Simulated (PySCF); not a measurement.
**Radial density of Ra⁶⁴⁺ (radium, charge +64)**

M06-L, [Ar] 3d6, high-spin 5D determinant. Calculation: PySCF 2.14, in an uncontracted even-tempered set (17 s from 19 bohr⁻², ratio 2.5; 13 p from 25 bohr⁻², ratio 2.5; 7 d from 25 bohr⁻², ratio 2.5; 4 f from 93 bohr⁻², ratio 2.7; 3 g from 140 bohr⁻², ratio 2.7); the spin-free X2C one-electron Hamiltonian (Gaussian nucleus).

```csv
r (bohr),4πr²ρ (e/bohr),4πr²(ρα − ρβ)
0.0123,120.8,0.0173
0.0208,109.4,0.2288
0.0349,151.5,2.0686
0.0587,138.2,11.5665
0.0988,101.2,29.6909
0.166,90.25,21.0289
0.280,7.892,1.6876
0.470,0.02843,0.0073
```

Densities and radii are taken from the X2C orbitals without a picture-change correction, which distorts them close to the nucleus.

Spin-orbit coupling is strong in this species (close to jj coupling), so the high-spin LS determinant is a model state, not a physical level.
